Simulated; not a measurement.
## Nudged elastic band run: AsBH$_{4}$O$_{2}$

The input (input.yaml):

```yaml
crystal:
  periodic: [false, false, false]
  atoms:
    - { symbol: B, position_ang: [-0.245881, 1.625439, -0.090491] }
    - { symbol: O, position_ang: [-0.416207, 0.343972, -0.44716] }
    - { symbol: As, position_ang: [-0.397685, -1.035597, 0.72899] }
    - { symbol: O, position_ang: [1.230625, -1.629315, 0.413316] }
    - { symbol: H, position_ang: [-0.115976, 1.929739, 1.069825] }
    - { symbol: H, position_ang: [-0.231841, 2.452783, -0.960831] }
    - { symbol: H, position_ang: [-1.134482, -1.93482, -0.258685] }
    - { symbol: H, position_ang: [1.403646, -1.809302, -0.510863] }
basis:
  gaussian: { orbitals: def2-SVP }
hamiltonian:
  xc: { name: BHLYP }
neb:
  order_check: false
  images: 6
  f_tol: 0.03
  max_iterations: 60
  climbing: false
  final_atoms:
    - { symbol: B, position_ang: [-0.18827219, 1.33624411, -0.17084944] }
    - { symbol: O, position_ang: [-0.80176535, 0.52334521, 0.6942095] }
    - { symbol: As, position_ang: [-0.63990989, -1.28024782, 0.79039957] }
    - { symbol: O, position_ang: [1.10623768, -1.45183318, 0.62136594] }
    - { symbol: H, position_ang: [0.54884723, 0.89360824, -1.02286478] }
    - { symbol: H, position_ang: [-0.39496828, 2.51611667, -0.09306038] }
    - { symbol: H, position_ang: [-0.99655346, -1.5012523, -0.68173562] }
    - { symbol: H, position_ang: [1.45858325, -1.09308192, -0.19336379] }
  initial_path:
    images:
      - { positions_ang: [[-0.245881, 1.625439, -0.090491], [-0.416207, 0.343972, -0.44716], [-0.397685, -1.035597, 0.72899], [1.230625, -1.629315, 0.413316], [-0.115976, 1.929739, 1.069825], [-0.231841, 2.452783, -0.960831], [-1.134482, -1.93482, -0.258685], [1.403646, -1.809302, -0.510863]] }
      - { positions_ang: [[-0.20437162, 1.573683, -0.10922115], [-0.42369227, 0.32506377, -0.56111671], [-0.52534959, -1.00805859, 0.65877198], [1.17299583, -1.51458714, 0.51696578], [0.20140809, 1.87160722, 0.81268368], [-0.43696536, 2.40874764, -0.64839973], [-1.08014211, -1.97904877, -0.33216534], [1.38831604, -1.73450812, -0.39341751]] }
      - { positions_ang: [[-0.16286225, 1.52192699, -0.12795129], [-0.43117754, 0.30615553, -0.67507343], [-0.65301419, -0.98052019, 0.58855396], [1.11536667, -1.39985929, 0.62061557], [0.51879217, 1.81347544, 0.55554236], [-0.64208973, 2.36471228, -0.33596846], [-1.02580222, -2.02327754, -0.40564568], [1.37298608, -1.65971423, -0.27597202]] }
      - { positions_ang: [[-0.12135287, 1.47017099, -0.14668144], [-0.4386628, 0.2872473, -0.78903014], [-0.78067878, -0.95298178, 0.51833594], [1.0577375, -1.28513143, 0.72426535], [0.83617626, 1.75534367, 0.29840104], [-0.84721409, 2.32067692, -0.02353719], [-0.97146232, -2.06750631, -0.47912602], [1.35765611, -1.58492035, -0.15852654]] }
      - { positions_ang: [[-0.11312304, 1.42885743, -0.15816122], [-0.49374257, 0.31287204, -0.62597736], [-0.81528234, -0.9879319, 0.52710874], [1.03996789, -1.25977689, 0.75398677], [0.93115101, 1.60732499, -0.00055464], [-0.87051799, 2.32972459, 0.10043004], [-0.95175825, -2.00556807, -0.53956182], [1.36550429, -1.48260319, -0.11316951]] }
      - { positions_ang: [[-0.13817276, 1.39798632, -0.16239062], [-0.59641683, 0.38302977, -0.18591507], [-0.75682486, -1.08537054, 0.61487235], [1.06205782, -1.32379565, 0.70977982], [0.80371641, 1.3694194, -0.34132469], [-0.71200142, 2.39185528, 0.03593323], [-0.96668998, -1.83746282, -0.58695309], [1.39653061, -1.35276277, -0.13990094]] }
      - { positions_ang: [[-0.16322247, 1.36711522, -0.16662003], [-0.69909109, 0.45318749, 0.25414722], [-0.69836737, -1.18280918, 0.70263596], [1.08414775, -1.38781442, 0.66557288], [0.67628182, 1.13151382, -0.68209474], [-0.55348485, 2.45398598, -0.02856357], [-0.98162172, -1.66935756, -0.63434435], [1.42755693, -1.22292234, -0.16663236]] }
      - { positions_ang: [[-0.18827219, 1.33624411, -0.17084944], [-0.80176535, 0.52334521, 0.6942095], [-0.63990989, -1.28024782, 0.79039957], [1.10623768, -1.45183318, 0.62136594], [0.54884723, 0.89360824, -1.02286478], [-0.39496828, 2.51611667, -0.09306038], [-0.99655346, -1.5012523, -0.68173562], [1.45858325, -1.09308192, -0.19336379]] }
```

Run as:

```bash
$ dft run input.yaml --threads 2 --pin off --max-ram 3072MiB --backend cpu --events-out ev --progress --plain --runs-dir out
```

Output, in part (warnings, iteration lines, the closing report on the highest movable image, with atoms numbered from 0):

```
NEB end point (image 0): max|allowed force component| = 9.629e-3 eV/Å (the criterion of neb.relax_end_points is 1.000e-2)
NEB end point (image 7): max|allowed force component| = 7.008e-3 eV/Å (the criterion of neb.relax_end_points is 1.000e-2)
NEB iter   1: max|band force component| = 1.787e1 eV/Å  barrier→ = 4.0788 eV  barrier← = 4.0590 eV  Δτ_max = 0.1988 Å  (211 SCF iters)
NEB iter   2: max|band force component| = 2.924e0 eV/Å  barrier→ = 0.6116 eV  barrier← = 0.5918 eV  Δτ_max = 0.1835 Å  (207 SCF iters)
NEB iter   3: max|band force component| = 1.820e0 eV/Å  barrier→ = 0.4227 eV  barrier← = 0.4029 eV  Δτ_max = 0.2000 Å  (191 SCF iters)
NEB iter   4: max|band force component| = 1.473e0 eV/Å  barrier→ = 0.3029 eV  barrier← = 0.2831 eV  Δτ_max = 0.1878 Å  (202 SCF iters)
NEB iter   5: max|band force component| = 1.072e0 eV/Å  barrier→ = 0.1833 eV  barrier← = 0.1635 eV  Δτ_max = 0.2000 Å  (193 SCF iters)
NEB iter   6: max|band force component| = 8.053e-1 eV/Å  barrier→ = 0.1039 eV  barrier← = 0.0841 eV  Δτ_max = 0.1593 Å  (194 SCF iters)
NEB iter   7: max|band force component| = 5.375e-1 eV/Å  barrier→ = 0.0660 eV  barrier← = 0.0462 eV  Δτ_max = 0.1224 Å  (193 SCF iters)
NEB iter   8: max|band force component| = 2.691e-1 eV/Å  barrier→ = 0.0521 eV  barrier← = 0.0323 eV  Δτ_max = 0.0671 Å  (196 SCF iters)
NEB iter   9: max|band force component| = 3.268e-1 eV/Å  barrier→ = 0.0453 eV  barrier← = 0.0254 eV  Δτ_max = 0.0336 Å  (180 SCF iters)
NEB iter  10: max|band force component| = 2.587e-1 eV/Å  barrier→ = 0.0449 eV  barrier← = 0.0251 eV  Δτ_max = 0.0303 Å  (174 SCF iters)
NEB iter  11: max|band force component| = 1.820e-1 eV/Å  barrier→ = 0.0430 eV  barrier← = 0.0232 eV  Δτ_max = 0.0204 Å  (169 SCF iters)
NEB iter  12: max|band force component| = 9.153e-2 eV/Å  barrier→ = 0.0412 eV  barrier← = 0.0214 eV  Δτ_max = 0.0046 Å  (152 SCF iters)
NEB iter  13: max|band force component| = 3.516e-2 eV/Å  barrier→ = 0.0410 eV  barrier← = 0.0212 eV  Δτ_max = 0.0045 Å  (138 SCF iters)
NEB iter  14: max|band force component| = 1.622e-2 eV/Å  barrier→ = 0.0409 eV  barrier← = 0.0211 eV  Δτ_max = 0.0000 Å  (294 SCF iters)
Total energy: -65663.59858495 eV, -2413.0927396113 hartree
Atom 0 at    -0.172155     1.462278    -0.102707 Å, force     0.003414    -0.014343     0.006110 eV/Å
Atom 1 at    -0.964087     0.387703    -0.024828 Å, force    -0.002037     0.016368    -0.000241 eV/Å
Atom 2 at    -0.694775    -1.266396     0.647576 Å, force     0.004193    -0.000681    -0.008068 eV/Å
Atom 3 at     1.064814    -1.383852     0.640940 Å, force     0.001842     0.001400     0.001115 eV/Å
Atom 4 at     0.984156     1.414949     0.231336 Å, force    -0.005897    -0.002607    -0.005015 eV/Å
Atom 5 at    -0.657338     2.476287    -0.527478 Å, force    -0.000328     0.002311     0.000230 eV/Å
Atom 6 at    -0.946399    -1.915007    -0.711871 Å, force    -0.003244    -0.004088     0.002177 eV/Å
Atom 7 at     1.477983    -1.233062    -0.208868 Å, force     0.002057     0.001640     0.003693 eV/Å
Dipole moment:     0.004875    -0.329651    -0.197710 e Å
```

The forces met the threshold. No image climbed, so the highest image needn't sit at the top of the path.

Final band (atoms are numbered from 1 in the order of the input):

```
image  path coordinate (Å)  energy (kcal/mol)  dihedral B1–O2–As3–O4 (°)
    0                 0.00                0.0                       -102
    1                 0.52                0.1                        -82
    2                 1.05                0.6                        -63
    3                 1.57                0.9                        -43
    4                 2.10                0.9                        -21
    5                 2.62                0.9                          2
    6                 3.15                0.7                         24
    7                 3.67                0.5                         44
```

Time of the run: 5.2 min on 2 threads of Arm Neoverse N1, on a shared host, peak memory 0.2 GiB.
